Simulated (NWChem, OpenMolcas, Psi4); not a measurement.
How basis sets differ on CH6AlNO (SMILES [CH3][Al]([NH2])[OH])

CH6AlNO has 10 atoms, charge 0, and is taken as a singlet. SMILES: `[CH3][Al]([NH2])[OH]`. The coordinates come from a PBE0-D4/def2-TZVP relaxation. This is one conformer, not always the lowest.

Quantity: the HOMO–LUMO gap, in eV. The values are calculated.

```csv
level,kind,program,value (eV),CPU time
HF/ANO-L-MB,Hartree–Fock,OpenMolcas,14.65,–
HF/ANO-R0 (sfX2C),Hartree–Fock,OpenMolcas,14.89,–
HF/ANO-RCC-MB (DKH2),Hartree–Fock,OpenMolcas,15.09,–
HF/STO-3G,Hartree–Fock,OpenMolcas,18.20,–
HF/3-21G,Hartree–Fock,Psi4,14.29,1.7 s
HF/6-31G* (spherical functions),Hartree–Fock,OpenMolcas,14.03,–
HF/def2-SVP,Hartree–Fock,NWChem,13.88,–
```

The values span 13.88 to 18.20 eV. A Hartree–Fock LUMO above zero doesn't converge with the basis: it sinks as sets grow more diffuse. Orbital gaps aren't excitation energies. CPU times are rough (shared hosts).

Hardware used for the timed runs behind this: one thread of various AMD EPYC and Intel Xeon processors. The machines were shared with other jobs.
